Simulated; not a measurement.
B(H)3(HNMe2) cation (C2H10BN), SMILES B.CNC (of its parts, which are bonded in the computed structure), charge +1, multiplicity 2.

Geometry: B3LYP-D3(BJ)/def2-SVP. The spin state was assumed, not searched. The isomer is the one that the SMILES or the coordinates give; other isomers of the formula were not compared.

Two levels are set side by side: PBE/def2-SVPD and CAM-B3LYP/def2-SVPD. Energy differences of separate SCF runs at the same geometry; the states with an electron removed or added have multiplicity 1 and 1. Differences are taken from unrounded values.

| quantity | PBE |
|---|---|
| vertical ionisation energy (eV) | 15.75 |
| vertical electron affinity (eV) | 6.91 |

Problem. These are the PBE values. What does CAM-B3LYP give? (Estimate from the structure and the level; the computed values follow.)

Solution. 
```
quantity                         CAM-B3LYP  PBE minus CAM-B3LYP
-------------------------------  ---------  -------------------
vertical ionisation energy (eV)      15.96                -0.20
vertical electron affinity (eV)       6.93                -0.02
```

Here PBE gives about what the other level gives.
